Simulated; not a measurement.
The numbers below are computed, except where a source is named.
Species: the californium ion Cf4+. Configuration: [Hg] 5f8 6p5.5 6f0.5 (fractional occupations, a model configuration). Code: a radial shooting solver on a logarithmic mesh with Libxc functionals. Model: scalar-relativistic Kohn-Sham, BP86, spin-polarised, spherical densities, finite nucleus; open shells are filled with parallel spins first (spin-orbit coupling, left out, can overturn this in heavy ions); Fermi nuclear charge, rms radius 5.84 fm (estimated from 0.836 A^(1/3) + 0.57 fm).

Normalised radial functions P(r) = r R(r), r in bohr:

```
   r/bohr * 6s down, o 6d down (the largest magnitude, 1.06, reaches the edge; | marks zero, & curves that meet)
0.0005124                             o*
0.0006014                             o *
0.0007057                             o *
0.0008281                             o *
0.0009718                             o *
  0.00114                             o *
 0.001338                             o  *
 0.001571                             o  *
 0.001843                             o  *
 0.002163                             o  *
 0.002538                             o  *
 0.002979                             o   *
 0.003495                             o   *
 0.004102                             o   *
 0.004814                             o   *
 0.005649                             o   *
 0.006576                             o  *
 0.007717                             o  *
 0.009056                             o *
  0.01063                             o *
  0.01247                             o*
  0.01464                            *o
  0.01717                           * o
  0.02015                          *  |o
  0.02365                         *   |o
  0.02776                        *    |o
  0.03257                       *     | o
  0.03822                        *    | o
  0.04485                         *   |  o
  0.05264                            *|   o
  0.06177                             | * o
  0.07249                             |    &
  0.08507                             |    o *
  0.09983                             |   o   *
   0.1171                             |  o  *
   0.1375                             o *
   0.1613                          *o |
   0.1893                     *   o   |
   0.2222                  *    o     |
   0.2607                    *  o     |
    0.306                         o*  |
    0.359                            o|     *
   0.4213                             |  o         *
   0.4944                             |      o       *
   0.5802                             |         o*
   0.6809                             |*       o
   0.7991                 *           |    o
   0.9377       *                     o
    1.092  *                   o      |
    1.281  *             o            |
    1.503       *   o                 |
    1.764         o   *               |
     2.07         o         *         |
    2.429            o           *    |
    2.851                o          * |
    3.346                    o       *|
    3.926                        o    *
    4.607                          o  *
    5.407                            o*
    6.345                             &
    7.446                             &
    8.738                             &
    10.25                             &
    12.03                             &
```

6s down: eigenvalue -101.24 eV, 5 radial nodes at r = 0.0137, 0.0571, 0.147, 0.322, 0.686 bohr, <r> = 1.27 bohr, 90 % of the charge inside 1.80 bohr. 6d down (empty): eigenvalue -36.126 eV, 3 radial nodes at r = 0.142, 0.373, 0.926 bohr, <r> = 2.13 bohr, 90 % of the charge inside 3.10 bohr.

The calculation behind this took 0.44 s of wall time on one thread (processor not recorded).
